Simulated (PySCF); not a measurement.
B(H)2(F)(OH2) (BFH4O), SMILES FB.O (of its parts, which are bonded in the computed structure), neutral, multiplicity 1.

Geometry optimised at r2SCAN-D4/def2-TZVP.

Vertical ionisation energy (IE) and electron affinity (EA) in eV. Rows of orbital energies are one-electron estimates. Where ΔSCF, EOM or ADC give a negative EA the extra electron is unbound and the value depends on the basis.

```tsv
level	IE	EA
−ε(HOMO), −ε(LUMO), PBE/def2-TZVPD (PySCF)	6.58	1.56
ADC(2)/aug-cc-pVDZ (PySCF)	10.66	-0.29
```

Computed lowest 1s main lines (those of the lightest heavy element) from CVS-ADC(2)-x/aug-cc-pVDZ (PySCF, non-relativistic), with pole strengths:
198.8 eV (1.56).

Question: Beyond the first one, list the lowest photoelectron lines from ADC(2)/aug-cc-pVDZ (PySCF) with their pole strengths (two spins summed). (Estimate from the structure and the level; the computed values follow.)

Answer: 12.06 eV (1.77), 13.62 eV (1.80), 14.21 eV (1.78), 14.69 eV (1.76), 15.82 eV (1.76).
